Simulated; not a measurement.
Reaction (ligand exchange at the Si–C bond): `CC#C[SiH2]C` + `BNC` → `BN(C)[SiH2]C` + `C#CC`

Calculated with an electronic-structure code (gas phase, PBE0-D4/def2-TZVP geometries, no zero-point term in ΔE). CCSD(T)/CBS is the MP2 limit (def2-TZVPP, def2-QZVPP) plus CCSD(T) − MP2 in def2-TZVPP, frozen cores. This one scheme is used for every species. DFT in def2-TZVPP. B3LYP here is the variant with VWN-RPA as its local correlation; programs differ in this. One conformer a species, not always the lowest.

| level | ΔE (kcal/mol) | difference from CCSD(T)/CBS |
| --- | --- | --- |
| PBE-D4 | 2.8 | 2.4 |
| r2SCAN-D4 | 2.4 | 2.0 |
| PBE0-D4 | 2.2 | 1.8 |
| B3LYP-D4 | 1.3 | 0.9 |
| ωB97X-V | 0.9 | 0.5 |
| ωB97M-V | 0.6 | 0.2 |
| B2PLYP | 2.1 | 1.7 |
| PBE | 4.0 | 3.6 |
| r2SCAN | 2.7 | 2.3 |
| PBE0 | 3.3 | 2.9 |
| B3LYP | 3.3 | 2.9 |
| HF/def2-TZVPP | 2.0 | 1.6 |
| MP2/def2-TZVPP | 0.5 | 0.1 |
| SCS-MP2/def2-TZVPP | 0.8 | 0.4 |
| CCSD/def2-TZVPP | 0.6 | 0.2 |
| CCSD(T)/def2-TZVPP | 0.5 | 0.1 |
| HF/def2-QZVPP | 1.8 | 1.4 |
| MP2/def2-QZVPP | 0.4 | 0.0 |
| SCS-MP2/def2-QZVPP | 0.7 | 0.3 |
| HF/CBS(def2) | 1.8 | 1.4 |
| MP2/CBS(def2) | 0.4 | 0.0 |
| CCSD/CBS(def2) | 0.4 | 0.0 |
| CCSD(T)/CBS | 0.4 | 0 |

Largest T1 diagnostic among the species: 0.012.

From PBE to PBE0 (25 % exact exchange), in def2-TZVPP and without D4, ΔE moves by −0.8 kcal/mol. The D4 term adds −1.9 kcal/mol with B3LYP and −1.1 kcal/mol with PBE0; it sums over pairs of atoms, weighted by their polarisabilities, and B3LYP, whose exchange is more repulsive, gets the larger term.

CCSD(T)/CBS has its own doubt, a few kJ/mol and more with outer-core shells, so smaller differences from it don't rank the levels.

Wall times of runs on species here (7 to 15 atoms): PBE-D4/def2-TZVPP single point (4 runs), 0.7 to 2.8 s each; B3LYP-D4/def2-TZVPP single point (4 runs), 0.95 to 6 s each; r2SCAN-D4/def2-TZVPP single point (4 runs), 1.4 to 5 s each; wB97M-V/def2-TZVPP single point (4 runs), 2.6 to 12 s each; MP2/def2-QZVPP single point (3 runs), 4.6 to 32 s each; CCSD(T)/def2-TZVPP single point (4 runs), 7 s to 13 min each. They ran on 4 threads of Arm Neoverse V1 or Arm Neoverse V2. The hosts were shared, and the program was a development build.
